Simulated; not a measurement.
`C=C([SiH3])[SeH]` + `[F][GaH][SH]` → `[F][Ga]([SH])[SeH]` + `C=C[SiH3]`  (formal exchange of groups at the Se–C bond)

Program: an electronic-structure code. Geometries: PBE0-D4/def2-TZVP. ΔE: electronic, gas phase. CCSD(T)/CBS adds triple-zeta CCSD(T) − MP2 to the extrapolated MP2 energy (def2 sets, frozen cores). Functionals use def2-TZVPP. For Ga, Se outer-core shells are correlated without core-valence functions, which leaves a few kJ/mol of doubt a bond. Scalar relativity is left out up to krypton. Each species was taken in one conformer, which may not be the lowest.

**Question.** Is it downhill or uphill in electronic energy at CCSD(T)/CBS, and by how much? (An estimate is asked.)

**Answer.** Computed: Downhill: ΔE = -132.8 kJ/mol.

**Question.** What do these levels give: r2SCAN-D4, B2PLYP, CCSD/def2-TZVPP, CCSD(T)/def2-TZVPP, SCS-MP2/def2-QZVPP, CCSD/CBS(def2)? (An estimate is asked.)

**Answer.** Computed: r2SCAN-D4 -130.2, B2PLYP -133.5, CCSD/def2-TZVPP -134.4, CCSD(T)/def2-TZVPP -131.1, SCS-MP2/def2-QZVPP -129.8, CCSD/CBS(def2) -136.1 kJ/mol.

Largest T1 diagnostic among the species: 0.014.

In def2-TZVPP, CCSD(T) changes the Hartree–Fock value by +19.6 kJ/mol (the triples alone add +3.3 kJ/mol) and MP2 changes it by +21.7 kJ/mol. From PBE to PBE0 (25 % exact exchange), in def2-TZVPP and without D4, ΔE moves by −6.7 kJ/mol.

Wall-clock times of runs on species here (5 to 10 atoms): PBE0-D4/def2-TZVPP single point (4 runs), 1.9 to 6 s each on 2 to 4 threads; PBE0-D4/def2-TZVP vibrational analysis (3 runs), 31 to 77 s each on 2 threads, plus one NVIDIA H100 GPU for one of the runs. They ran on AMD EPYC 7R13 or Arm Neoverse V1 (where recorded). Some hosts and some GPUs were shared with other jobs. The program was a development build.
